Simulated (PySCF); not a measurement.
Several orderings of computed values.

Species are written as SMILES; each is one conformer at its optimised geometry, gas phase, non-relativistic unless stated; the electronic structure was computed with PySCF and density fitting.

Dipoles, sizes and rotational constants follow the conformer. The torsions of the flexible species, by atom-mapped SMILES:
- `[CH2:1][C:2](=[O:3])[C@@H:4]([CH3:5])[SH:6]`: C1–C2–C4–C5 71°, H–S6–C4–C2 -10°
- `[CH3:1][CH:2][SiH2:3][n:4]1[cH:5][cH:6][n:7][cH:8]1`: C1–C2–Si3–N4 -12°, C2–Si3–N4–C5 -66°
- `[CH2:1][O:2][C:3](=[S:4])[CH2:5][CH3:6]`: C1–O2–C3–S4 -1°, O2–C3–C5–C6 -85°
- `[CH3:1][S:2][C@H:3]1[CH:4][CH2:5][O:6]1`: C1–S2–C3–C4 -167°
- `[CH2:1]/[CH:2]=[CH:3]\[S@:4]([CH3:5])=[O:6]`: C2–C3–S4–C5 -83°

The conformers of `P[Si@@H]1CCC[CH]O1` [doublet state] aren't listed.

Task: Rank by smallest rotational constant, lowest first (GFN2-xTB).
A. `[CH2]OC(=S)CC` [radical]
B. `C[CH][SiH2]N1C=CN=C1` [radical]
C. `C[C]1CS(=O)C1` [radical]
D. `[CH2]C(=O)[C@@H](C)S` [radical]

Result: B (1.034 GHz), A (1.623 GHz), D (1.705 GHz), C (1.778 GHz).

Task: By how much do the two ends of that ranking differ?

Result: By 0.744 GHz, between `C[C]1CS(=O)C1` [doublet state] and `C[CH][SiH2]n1ccnc1` [doublet state].

Task: Rank by isotropic g value, highest first (unrestricted B3LYP/pcH-1, mean-field spin–orbit at GFN2-xTB geometries).
A. `[CH2]C(=O)[C@@H](C)S` [radical]
B. `C[C]1CS(=O)C1` [radical]
C. `C[CH][SiH2]n1ccnc1` [radical]
D. `[CH2]/C=C\[S@](C)=O` [radical]
E. `P[Si@@H]1CCC[CH]O1` [radical]
F. `CS[C@H]1[CH]CO1` [radical]
G. `[CH2]OC(=S)CC` [radical]

Result: A (2.00510), G (2.00454), F (2.00348), E (2.00310), C (2.00267), D (2.00248), B (2.00098).

Task: Give the two extremes of that set as shifts from the free-electron value 2.002319.

Result: `C[C]1CS(=O)C1` [doublet state]: -1340 ppm; `[CH2]C(=O)[C@@H](C)S` [doublet state]: +2780 ppm.

Cost: 7 timed runs behind this (inputs of 13 to 17 atoms) took 37 s to 1.8 min of wall time each (median 49 s), on one thread of various AMD EPYC and Arm Neoverse processors. The hosts were shared, so the times are rough.
